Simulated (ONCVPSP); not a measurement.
Pseudopotential generation for Lr (Z = 103): ONCV, PBE, scalar-relativistic.

* Element: Lr (Z = 103)
* Generator: ONCVPSP 4.0.1
* Type: optimised norm-conserving Vanderbilt (ONCV)
* Functional: PBE
* Relativity: scalar-relativistic
* Frozen core: [Rn]
* Valence charge: 17
* Reference configuration: 5f14 7s2 7p1
* Partial waves: 7s: rc 2.55 bohr, ncon 5, nbas 8, qcut 2.4 1/bohr, 1 projector; 7p: rc 4.00 bohr, ncon 5, nbas 8, qcut 2.2 1/bohr, 1 projector; d scattering state at 0.02 Ha: rc 3.50 bohr, ncon 5, nbas 8, qcut 2.9 1/bohr, 2 projectors, debl 2.7 Ha; 5f: rc 1.40 bohr, ncon 4, nbas 9, qcut 10.3 1/bohr, 2 projectors, debl 3.9 Ha
* Local potential: polynomial inside 1.25 bohr (lpopt 1, dvloc0 0 Ha)
* Core correction: Teter function, fcfact 2.25, rcfact 1.45

In the d channel the program set the typed energies aside and used -0.108, 2.592 Ha.

Poles of the logarithmic derivatives, all-electron (AE) and pseudo (PS). Narrow ghost or core levels that the grid stepped over were put in at their known energies. s: poles at 1.4 (AE) and 0.1, 1.7 (PS) Ha. p: poles at -1.2, 0.5, 2.4 (AE) and 0.4, 1.0, 2.9 (PS) Ha. d: poles at 0.1, 1.8, 4.8 (AE) and 0.1, 1.9, 4.6 (PS) Ha. f: poles at 0.3 (AE) and 0.3 (PS) Ha. Test radii: s 2.58, p 4.07, d 3.55, f 1.42 bohr.

- Cutoffs needed: 52 Ha and 155 Ha (the cutoffs (Ha) at which the residual kinetic energy of the hardest occupied pseudo-wave falls to 1 and 0.1 mHa per electron)
- Ghost test: ghosts flagged at negative energy: s at -197.5 eV, p at -108.3 eV; GHOST(+) flagged for s at 2.24 eV, d at 127.5 eV; a true bound ghost makes a file unfit for plane-wave use
- Configuration tests: 3 of 4 tests not solved or not reliable
- rms error of d²Exc/dni dnj: 5.44 mHa without and 5.01 mHa with the model core

The ONCVPSP run behind this took 4.5 s of wall time on one thread (processor not recorded).
